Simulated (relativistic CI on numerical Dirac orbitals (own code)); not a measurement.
## Sensitivity of the levels of Rn⁵⁺ to α and to the nuclear radius

These numbers are calculated, not measured: Dirac-Coulomb-Breit CI, orbitals from a KLI potential per configuration, valence Slater integrals scaled by 0.85, P86 correlation energy added to each configuration, derivatives by finite differences, QED left out (own radial code, finite nucleus).

Configuration list (outside the closed core [Xe] 4f14 5d10): 6s2 6p, 6s 6p2, 6s2 6d, 6p3, 6s2 5f, 6s 6p 6d, 6s2 6f, 6s2 7s. Levels of other configurations are missing.

With x = (α/α₀)² − 1 an excitation energy changes as ω = ω₀ + qx; K = 2q/ω₀ is the relative enhancement. Terms are leading LS components, so labels can repeat. The field-shift factor is F = δν/δ⟨r²⟩ for the transition from the lowest level.

Lowest level 6s2 6p 2P°_1/2.

```csv
Level,ω₀ (cm⁻¹),q (cm⁻¹),F (GHz/fm²)
6s2 6p 2P°_3/2,44264,61890,-23
6s 6p2 4P_1/2,104856,37950,-247
6s 6p2 4P_3/2,133983,89420,-265
6s 6p2 4P_5/2,145833,93730,-259
6s 6p2 2D_3/2,162705,89850,-232
6s 6p2 2P_1/2,174608,79980,-248
6s 6p2 2D_5/2,185168,131300,-221
6s2 6d 2D_3/2,203494,66630,-47.3
6s2 5f 2F°_5/2,205586,78250,-14.9
6s2 5f 2F°_7/2,206038,78010,-14.1
6s2 6d 2D_5/2,214920,81880,-66
6s 6p2 2S_1/2,216600,112400,-173
6s2 7s 2S_1/2,225178,62990,-10.8
```

At this charge configurations can still be misplaced by up to about 7 % of their energy. Levels and lines within the n = 5 or 6 shells can be off by up to 10 % or somewhat more, and those that change n by about 2 %, since core polarisation is missing. Levels that differ in their count of f electrons can be misplaced by several ten thousand cm⁻¹, since the correlation energy of f electrons is missing or only estimated; rates across such gaps can be off by orders of magnitude.

(1) Which transition from the lowest level has the largest |K|?

Results:

(1) 6s2 6p 2P°_3/2 at 44264 cm⁻¹, K = 2.8.
